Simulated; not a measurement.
Consider the redistribution: `C=CO[Si](F)(F)F` + `[SiH3][SiH2]BCl` → `F[Si](F)(F)BCl` + `C=CO[SiH2][SiH3]`.

Gas-phase electronic energies from the program, PBE0-D4/def2-TZVP geometries. CCSD(T)/CBS is the MP2 limit (def2-TZVPP, def2-QZVPP) plus CCSD(T) − MP2 in def2-TZVPP, frozen cores. Functionals use def2-TZVPP. B3LYP here is the variant with VWN-RPA as its local correlation; programs differ in this. Each species was taken in one conformer, which may not be the lowest.

`C=CO[Si](F)(F)F`:

Z-matrix (Å, degrees):
```
Si
F 1 1.564
F 1 1.569 2 108.9
O 1 1.609 2 107.2 3 121.5
F 1 1.569 2 108.9 3 -117.0
C 4 1.364 1 130.1 2 179.9
C 6 1.322 4 126.1 1 0.2
H 6 1.084 4 111.0 1 -179.8
H 7 1.081 6 119.1 4 -180.0
H 7 1.084 6 123.1 4 0.0
```

`[SiH3][SiH2]BCl`:

Cartesian coordinates in Å:
```
Si 0.749 -0.517 1.383
Si 0.048 0.940 -0.320
B -1.189 -0.129 -1.480
Cl -0.553 -1.062 -2.805
H -0.429 -1.022 2.139
H 1.660 0.183 2.328
H 1.467 -1.676 0.789
H 1.248 1.415 -1.062
H -0.639 2.102 0.308
H -2.362 -0.234 -1.279
```

`F[Si](F)(F)BCl`:

Z-matrix (Å, degrees):
```
Si
F 1 1.581
F 1 1.581 2 107.5
F 1 1.578 2 107.2 3 -114.9
B 1 2.010 2 110.7 3 121.0
Cl 5 1.727 1 120.1 2 120.3
H 5 1.192 1 122.3 2 -59.6
```

`C=CO[SiH2][SiH3]`:

Cartesian coordinates in Å:
```
C -1.439 0.943 -2.141
C -1.021 0.946 -0.885
O -1.159 -0.122 -0.063
Si -0.296 -0.350 1.338
Si 1.893 -1.064 0.892
H -1.326 1.834 -2.743
H -1.901 0.068 -2.580
H -0.559 1.826 -0.438
H -1.053 -1.365 2.108
H -0.260 0.932 2.101
H 2.616 -1.261 2.179
H 2.616 -0.039 0.092
H 1.888 -2.347 0.141
```

```
             level  ΔE (kcal/mol)  difference from CCSD(T)/CBS
            PBE-D4            9.5                         -1.4
         r2SCAN-D4           11.8                          0.9
           PBE0-D4           10.8                         -0.1
          B3LYP-D4            9.2                         -1.7
           ωB97X-V            9.5                         -1.4
               PBE            9.1                         -1.8
            r2SCAN           11.7                          0.8
             B3LYP            8.5                         -2.4
     HF/def2-TZVPP           10.3                         -0.6
   CCSD/def2-TZVPP           11.1                          0.2
CCSD(T)/def2-TZVPP           11.1                          0.2
     HF/def2-QZVPP           10.4                         -0.5
    MP2/def2-QZVPP           10.7                         -0.2
SCS-MP2/def2-QZVPP            9.9                         -1.0
     MP2/CBS(def2)           10.6                         -0.3
    CCSD/CBS(def2)           10.9                          0.0
       CCSD(T)/CBS           10.9                            0
```

Largest T1 diagnostic among the species: 0.014.

From PBE to PBE0 (25 % exact exchange), in def2-TZVPP and without D4, ΔE moves by +1.4 kcal/mol.

CCSD(T)/CBS has its own doubt, a few kJ/mol and more with outer-core shells, so smaller differences from it don't rank the levels.

Wall-clock times of runs on species here (7 to 13 atoms): PBE-D4/def2-TZVPP single point (4 runs), 3.3 to 5.5 s each on 2 to 4 threads; B3LYP-D4/def2-TZVPP single point (4 runs), 6.5 to 11 s each on 2 to 4 threads; r2SCAN-D4/def2-TZVPP single point (4 runs), 6 to 9.5 s each on 2 to 4 threads; MP2/def2-QZVPP single point (4 runs), 11 to 32 s each on 2 to 4 threads, plus one NVIDIA H100 GPU for one of the runs; PBE0-D4/def2-TZVP relaxation (4 runs), 33 s to 2.1 min each on 2 to 4 threads, plus one NVIDIA H100 GPU for one of the runs; CCSD(T)/def2-TZVPP single point (4 runs), 12 s to 7.3 min each on 2 to 4 threads, plus one NVIDIA H100 GPU for one of the runs. They ran on various AMD EPYC and Arm Neoverse processors. The hosts and some GPUs were shared, so the times are rough. The program was a development build.
